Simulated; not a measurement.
A made-up structure of CH5BOSi, closed shell:

```
atom    x (Å)    y (Å)    z (Å)
  C1  -0.4005   1.6475  -0.8308
 Si2   0.2877   0.0808  -0.9065
  B3   0.2765  -1.1963   0.6428
  O4  -0.3041  -0.7894   1.7920
  H5  -0.3992   2.3456  -1.6605
  H6  -0.8745   2.0077   0.0762
  H7   0.9233  -0.3548  -2.1760
  H8  -0.8013  -0.2748   2.4468
  H9  -0.2752  -1.4471   2.4927
```

It is relaxed with PBE-D4/def2-SVP and then PBE0-D4/def2-TZVP. Atoms count as bonded within 1.22 times the sum of their covalent radii (H–H: 0.88 Å). The end point is not checked to be a true minimum.

(1) Does its bonding change? (Judge from chemistry; the calculation decides.)

Answers

(1) Computed: Yes. Formed: C1–H8; broken: O4–H8.

Where it ends: The first stage lowers the energy by 5.70 eV in 40 steps. It ends as CH₅BOSi ([CH3][SiH][B][OH]):
C1  (-0.688, 1.597, -0.475)
Si2  (-0.179, -0.222, -0.660)
B3  (0.095, -1.068, 1.006)
O4  (-0.052, -1.956, 1.956)
H5  (-1.078, 1.956, -1.430)
H6  (0.142, 2.237, -0.178)
H7  (1.156, -0.341, -1.325)
H8  (-1.488, 1.692, 0.262)
H9  (0.526, -1.875, 2.722)
(Å)

Labels in which every atom is bracketed show which atoms are joined, not bond orders.

For scale, one of the runs: PBE0-D4/def2-TZVP relaxation, 160 basis functions, launched by `dft run in.yaml --threads 2 --pin off --events-out ev --progress --plain --max-ram 4352MiB`. Hardware: 2 CPU threads of an Arm Neoverse V1, shared host. Wall time about 45 s.
